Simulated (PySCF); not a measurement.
# Checking a proposed structure

A compound C6H4F2O gives the data below (simulated from a calculation) and was assigned the structure `Oc1c(F)cccc1F`.

¹³C{¹H} NMR (computed): δ 169.1 (C), 155.8 (C), 152.9 (C), 121.7 (CH), 111.6 (CH), 109.9 (CH).

¹H NMR (300 MHz, computed): δ 7.35 (m, 1H), 7.04 (m, 1H), 6.77 (m, 1H), 5.22 (br s, 1H).

- GFN2-xTB structure
- PBE0/pcSseg-1 with gauge-including orbitals
- program: PySCF 2.14
- single conformer, isolated molecule, relativity neglected

Referencing at the same level of theory: TMS for ¹H (σref 31.72), ¹³C (σref 186.93).

Q: Compare with the shifts computed for the proposed structure, pairing carbons in order of shift.

A: Numbering as in the mapped SMILES `[OH:1][c:2]1[c:3]([F:4])[cH:5][cH:6][cH:7][c:8]1[F:9]`. Hydrogens are named by the atom that carries them.

```json
{"atom": "C3", "computed for proposal": "161.1", "given list": "169.1", "difference": "-8.0"}
{"atom": "C8", "computed for proposal": "161.1", "given list": "155.8", "difference": "+5.3"}
{"atom": "C2", "computed for proposal": "141.6", "given list": "152.9", "difference": "-11.3"}
{"atom": "C6", "computed for proposal": "123.0", "given list": "121.7", "difference": "+1.3"}
{"atom": "C5", "computed for proposal": "117.7", "given list": "111.6", "difference": "+6.1"}
{"atom": "C7", "computed for proposal": "117.7", "given list": "109.9", "difference": "+7.8"}
```

The rms difference is 7.3 ppm and the largest -11.3 ppm at C2 (aromatic carbon bearing oxygen). The proposal also would give 4 carbon signals, not 6. The proposal doesn't fit.

Q: Which isomer fits?

A: `Oc1cc(F)ccc1F`.

- Carbon types of the structure: 3 × C, 3 × CH, leaving 1 H on heteroatoms.
- δC 169.1, 155.8: aromatic carbon bearing fluorine; σ withdrawal by the attached heteroatom moves it downfield of the ring CH carbons.
- δC 152.9: aromatic carbon bearing oxygen; an ipso carbon deshielded by its heteroatom.
- δC 121.7, 111.6, 109.9: aromatic CH.
- δH 5.22: hydrogen on a phenol-type oxygen; exchangeable; this is the value without hydrogen bonding to other molecules.

The data come from this structure; uniqueness wasn't tested.

Exchangeable OH/NH protons stand at their gas-phase positions; hydrogen bonding in a real sample shifts them, mostly to higher δ. Splittings by ¹⁹F in the carbon and heteronuclear signals aren't shown, as no couplings were computed. Shifts are as computed. Against solution values, carbons near 30 ppm lie about +3 ppm off and those near 130 ppm about +5 ppm (rms about the fit 2.1 ppm; single classes can miss by 10 ppm). Of 1328 compounds with measured shifts, 309 miss one by over three times the rms of a fit or turn the order of signals round; such compounds aren't used in these exercises. Signals without a measured value on file couldn't be tested in this way; 1H shifts scatter by 0.2 ppm about their fit, and single ones miss by 0.5 ppm. Multiplicities follow the n + 1 count of equivalent neighbours, as no J values were calculated; m marks all less simple cases, F and P coupling included.

Time and hardware: of two timed runs behind this (PBE0/pcSseg-1 NMR shielding; inputs of 13 atoms), the shorter took 16 s of wall time and the longer 27 s, on one thread of AMD EPYC 9R14 (where recorded). Some hosts were shared, so the times are rough.
